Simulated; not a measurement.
`C=N[SiH]([SiH3])Cl` and `B[SiH]([SiH3])Cl` differ in one atom or group.

PBE0-D4/def2-TZVP geometries, multiplicity 1. Each molecule was computed in one conformer, which needn't be the lowest.

```json
{"property": "size of the dipole moment (ωB97M-V/def2-TZVPP) / D", "`C=N[SiH]([SiH3])Cl`": "1.13"}
{"property": "LUMO energy (B3LYP/def2-TZVPP) / eV", "`C=N[SiH]([SiH3])Cl`": "-1.54"}
{"property": "HOMO energy (ωB97M-V/def2-TZVPP) / eV", "`C=N[SiH]([SiH3])Cl`": "-9.86"}
{"property": "LUMO energy (PBE/def2-TZVPP) / eV", "`C=N[SiH]([SiH3])Cl`": "-2.39"}
{"property": "size of the dipole moment (B3LYP/def2-TZVPP) / D", "`C=N[SiH]([SiH3])Cl`": "1.08"}
{"property": "HOMO–LUMO gap (PBE/def2-TZVPP) / eV", "`C=N[SiH]([SiH3])Cl`": "3.77"}
```

**Question.** Give the same properties after the change, and the shifts. (An estimate is asked.)

**Answer.** The calculation gave: 
| property | `B[SiH]([SiH3])Cl` | shift |
| --- | --- | --- |
| size of the dipole moment (ωB97M-V/def2-TZVPP) / D | 1.42 | 0.29 |
| LUMO energy (B3LYP/def2-TZVPP) / eV | -2.95 | -1.41 |
| HOMO energy (ωB97M-V/def2-TZVPP) / eV | -9.85 | 0.01 |
| LUMO energy (PBE/def2-TZVPP) / eV | -3.71 | -1.32 |
| size of the dipole moment (B3LYP/def2-TZVPP) / D | 1.40 | 0.32 |
| HOMO–LUMO gap (PBE/def2-TZVPP) / eV | 3.00 | -0.77 |

With PBE0 the HOMO falls by 0.28 eV and the LUMO falls by 1.45 eV, so the gap narrows by about 1.17 eV. PBE moves the HOMO by -0.55 eV and ωB97M-V by 0.01 eV. Dipoles are sizes alone; their direction can turn.

B3LYP here is the variant with VWN-RPA as its local correlation; programs differ in this.

Positive LUMOs are unbound, so they and the gaps depend on the basis.

Wall times of runs on species here (10 to 11 atoms): PBE0-D4/def2-TZVPP single point (2 runs), 3.9 to 4.7 s each on 2 to 4 threads; wB97M-V/def2-TZVPP single point (2 runs), 14 to 18 s each on 2 to 4 threads; B97M-V/def2-TZVPP single point, 16 s on 2 threads; PBE0-D4/def2-TZVP relaxation (2 runs), 38 to 40 s each on 2 to 4 threads; PBE0-D4/def2-TZVP vibrational analysis, 3.1 min on 2 threads. They ran on Arm Neoverse V1 or Arm Neoverse V2. The hosts were shared, so the times are rough. The program was a development build.
